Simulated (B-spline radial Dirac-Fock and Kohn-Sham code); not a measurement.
# Electron momentum distribution of Fm⁺: Compton profiles

System: the Fm⁺ ion, configuration [Rn] 5f12 7s1.

Input file task.json (cfg lists n, l and occupation; rrms is the nuclear radius in fm):

```json
{"items": [{
  "Z": 100,
  "q": 1,
  "cfg": [[1, 0, 2], [2, 0, 2], [2, 1, 6], [3, 0, 2], [3, 1, 6], [3, 2, 10], [4, 0, 2], [4, 1, 6], [4, 2, 10], [4, 3, 14], [5, 0, 2], [5, 1, 6], [5, 2, 10], [5, 3, 12], [6, 0, 2], [6, 1, 6], [7, 0, 1]],
  "A": 257,
  "rrms": 5.8852,
  "do": ["scatter"],
  "s": [0.0, 0.05, 0.1, 0.15, 0.2, 0.25, 0.3, 0.35, 0.4, 0.45, 0.5, 0.6, 0.7, 0.8, 0.9, 1.0, 1.1, 1.2, 1.4, 1.6, 1.8, 2.0, 2.5, 3.0, 3.5, 4.0, 5.0, 6.0],
  "pz": [0, 0.1, 0.13, 0.18, 0.24, 0.32, 0.43, 0.57, 0.76, 1.0, 1.4, 1.8, 2.4, 3.2, 4.3, 5.8, 7.7, 10.0, 14.0, 18.0, 25.0],
  "hv_scatter": [2000, 8047.8, 20000, 30000, 100000, 200000, 500000, 1000000]
}]}
```

Launch: `python xray_run.py task.json out`

Level of theory: the impulse approximation on Dirac-Fock orbitals of the configuration average with a finite nucleus; a radial finite-basis atomic code. pz is in atomic units of momentum; subshell profiles are per electron, for a selection of subshells; open shells are spread over both j values by their weights.

```tsv
pz	J total	J 2s1/2	J 4d3/2	J 6s1/2	J 7s1/2
0	11.44	0.0234	0.0515	0.486	1.57
0.1	11.27	0.0234	0.0515	0.480	1.42
0.13	11.17	0.0234	0.0515	0.476	1.32
0.18	10.96	0.0234	0.0515	0.467	1.13
0.24	10.67	0.0234	0.0515	0.453	0.879
0.32	10.29	0.0234	0.0515	0.429	0.567
0.43	9.848	0.0234	0.0515	0.388	0.265
0.57	9.431	0.0234	0.0515	0.329	0.0997
0.76	8.935	0.0234	0.0515	0.245	0.0649
1	8.238	0.0234	0.0515	0.154	0.0586
1.4	7.123	0.0233	0.0515	0.0660	0.0235
1.8	6.313	0.0233	0.0514	0.0407	0.00670
2.4	5.429	0.0231	0.0514	0.0382	0.00359
3.2	4.341	0.0229	0.0509	0.0255	0.00280
4.3	3.102	0.0224	0.0492	0.00789	0.000852
5.8	2.209	0.0217	0.0436	0.00464	0.000397
7.7	1.679	0.0204	0.0317	0.00301	0.000273
10	1.212	0.0186	0.0170	0.000851	7.59e-05
14	0.6967	0.0150	0.00416	0.000559	4.78e-05
18	0.4378	0.0114	0.00219	0.000244	2.11e-05
25	0.2214	0.00612	0.00191	5.71e-05	4.85e-06
```

J(0) = 11.44. The 6p3/2 subshell gives the largest part, 14 %.

Mean momentum ⟨p⟩ by subshell (a.u.): 1s1/2 132, 2s1/2 46.8, 2p1/2 60.3, 2p3/2 45.6, 3s1/2 22.8, 3p1/2 27.1, 3p3/2 22.7, 3d3/2 27.3, 3d5/2 26.0, 4s1/2 12.3, 4p1/2 13.8, 4p3/2 12.1, 4d3/2 13.6, 4d5/2 13.1, 4f5/2 14.5, 4f7/2 14.3, 5s1/2 6.33, 5p1/2 6.83, 5p3/2 5.97, 5d3/2 6.13, 5d5/2 5.88, 5f5/2 4.81, 5f7/2 4.64, 6s1/2 2.62, 6p1/2 2.65, 6p3/2 2.11, 7s1/2 0.677.

Values without a named source are computed, but for edge energies of neutral atoms, which are taken from tables.
